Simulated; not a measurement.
Neutral darmstadtium, configuration [Rn] 5f14 6d8 7s1 7d1 (a chosen configuration; the ground configuration is not known). Method: Dirac Kohn-Sham, PBE, spin-unpolarised, spherical densities, finite nucleus; open shells fill j = l - 1/2 first; Fermi nuclear charge, rms radius 6.05 fm (estimated from 0.836 A^(1/3) + 0.57 fm); computed with a radial shooting solver on a logarithmic mesh with Libxc functionals.

Spin-orbit splittings of the eigenvalues, e(l+1/2) - e(l-1/2), with zeta = 2 splitting/(2l+1) and mean radii in bohr:

shell  occ.  splitting (eV)  zeta (eV)  <r> j=l-1/2  <r> j=l+1/2
2p        6            9784       6523      0.03253      0.04556
3p        6            2355       1570       0.1021       0.1253
3d       10           411.8      164.7       0.1069       0.1133
4p        6           665.7      443.8       0.2324       0.2750
4d       10           109.6      43.86       0.2666       0.2781
4f       14           32.00      9.143       0.2577       0.2630
5p        6           187.3      124.9       0.4791       0.5640
5d       10           26.81      10.72       0.5996       0.6257
5f       14           5.357      1.530       0.7447       0.7633
6p        6           36.57      24.38        1.051        1.295
6d        8           2.608      1.043        1.765        1.907
7d        1         0.02742    0.01097        10.28        10.57

The run behind this took 0.25 s (wall time) on one thread (processor not recorded).
